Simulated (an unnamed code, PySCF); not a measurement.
C₆H₅O, SMILES Oc1cc[c]cc1, multiplicity 2. Atoms are numbered in the order given.

```xyz
12

O      0.1338     2.2239     0.0000
C      0.0352     0.8763     0.0000
C      1.2281     0.1414     0.0000
C      1.1903    -1.2549     0.0000
C     -0.0499    -1.8564     0.0000
C     -1.2498    -1.1843     0.0000
C     -1.1990     0.2153     0.0000
H     -0.7494     2.6072     0.0000
H      2.1761     0.6839     0.0000
H      2.1187    -1.8323     0.0000
H     -2.2125    -1.7023     0.0000
H     -2.1271     0.7967     0.0000
```
Charge 0, spin multiplicity 2.

The structure is a stationary point at PBE0-D3(BJ)/def2-SVP. The isomer is the one that the SMILES or the coordinates give; other isomers of the formula were not compared. Other conformers were not sampled.

Two levels are set side by side: PBE-D3(BJ)/def2-SVP (unnamed code) and PBE0-D3(BJ)/def2-SVP (unnamed code). Each level has its own optimised geometry; the coordinates shown are those of the second. Frequencies come from the Hessian of PySCF at each geometry. Differences are taken from unrounded values.

| quantity | PBE0-D3(BJ) | PBE-D3(BJ) | PBE-D3(BJ) minus PBE0-D3(BJ) |
|---|---|---|---|
| mean bond length (Å) | 1.253 | 1.263 | 0.010 |
| bond O1–C2 (Å) | 1.351 | 1.363 | 0.012 |
| bond C2–C3 (Å) | 1.401 | 1.412 | 0.011 |
| bond C2–C7 (Å) | 1.400 | 1.411 | 0.011 |
| bond C3–C4 (Å) | 1.397 | 1.408 | 0.011 |
| bond C4–C5 (Å) | 1.378 | 1.386 | 0.008 |
| bond C5–C6 (Å) | 1.375 | 1.383 | 0.008 |
| bond C6–C7 (Å) | 1.401 | 1.411 | 0.011 |
| bond O1–H8 (Å) | 0.963 | 0.975 | 0.012 |
| bond C3–H9 (Å) | 1.092 | 1.100 | 0.008 |
| bond C4–H10 (Å) | 1.093 | 1.102 | 0.008 |
| bond C6–H11 (Å) | 1.093 | 1.102 | 0.008 |
| bond C7–H12 (Å) | 1.095 | 1.104 | 0.008 |
| highest harmonic wavenumber (cm⁻¹) | 3889 | 3706 | -183 |
| mean harmonic wavenumber (cm⁻¹) | 1355 | 1306 | -49 |
| zero-point energy (kcal/mol) | 58.10 | 56.02 | -2.08 |

GGA bonds tend to be longer and softer than those of functionals with exact exchange. Differences between two approximate levels are no errors against the true value.
